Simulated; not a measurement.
The radon ion Rn2+, 84 electrons, occupied as [Hg] 6p4. All-electron calculation, scalar-relativistic Kohn-Sham, BP86, spin-polarised, spherical densities, finite nucleus; open shells are filled with parallel spins first (spin-orbit coupling, left out, can overturn this in heavy ions); Fermi nuclear charge, rms radius 5.6915 fm. Program: a radial shooting solver on a logarithmic mesh with Libxc functionals.

Unscreened Slater integrals over Kohn-Sham orbitals (eV). They are taken over the spin-up orbitals.

F0(6p,6p): 10.953
F2(6p,6p): 6.0172
F0(6p,6s): 11.977
G1(6p,6s): 7.5061
F0(6p,5d): 13.377
F2(6p,5d): 4.3675
G1(6p,5d): 1.4856
G3(6p,5d): 1.3390
F0(6s,6s): 13.520
F0(6s,5d): 15.949
G2(6s,5d): 3.0415
F0(5d,5d): 22.802
F2(5d,5d): 12.037
F4(5d,5d): 8.1210

Derived for the open shells (J is the average intra-shell exchange parameter used in DFT+U). 6p: J = F2/5 = 1.203 eV.

Timing: the calculation behind this took 0.33 s on one thread (processor not recorded).
